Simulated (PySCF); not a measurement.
# Heavy-atom effects in [SnF3]-, [F3Sn]-

Geometry:
```csv
atom,x (Å),y (Å),z (Å)
Sn1,0.017,-0.020,0.782
F2,1.726,-0.020,-0.262
F3,-0.833,1.450,-0.278
F4,-0.827,-1.500,-0.271
```

Total charge -1.

Method: GIAO shieldings at PBE0/pcJ-1 (dyall-v2z on Sn), isolated molecule, finite nuclei, structure from PBE0-D3(BJ)/def2-SVP; PySCF 2.14 with density-fitted X2C routines.

Equivalent atoms are averaged.

Isotropic shieldings, without relativity:
| atoms | σ (ppm) |
| --- | --- |
| Sn1 | 3073 |
| F2/F3/F4 | 280.7 |

Problem. Give the shieldings of the two-component calculation and the changes.

Solution. 
| atoms | place against the nearest atom past Zn | scalar change | spin change | σ, full (ppm) |
| --- | --- | --- | --- | --- |
| Sn1 | itself | +17 | +619 | 3709 |
| F2/F3/F4 | bonded | -13.6 | +8.2 | 275.3 |

Scalar change: spin-free X2C less non-relativistic. Spin change: spin–orbit X2C less spin-free X2C; at a heavy nucleus it also holds the spin-dependent field terms, which shield all compounds of the element alike (a few ppm at F already).

Problem. How much does spin–orbit coupling lower the total energy, and what happens to the HOMO–LUMO gap?

Solution. With screened-nuclear spin–orbit coupling the energy falls by 22.7 eV, nearly all of it in the cores of the heavy atoms; the gap goes from 7.03 to 6.95 eV.

Cost: 3 timed runs behind this (PBE0/pcJ-1 Sn:dyall-v2z NMR shielding; inputs of 4 atoms) took 22 to 79 s of wall time each, on one thread of Arm Neoverse V2. The hosts were shared with other jobs, which can slow a run.
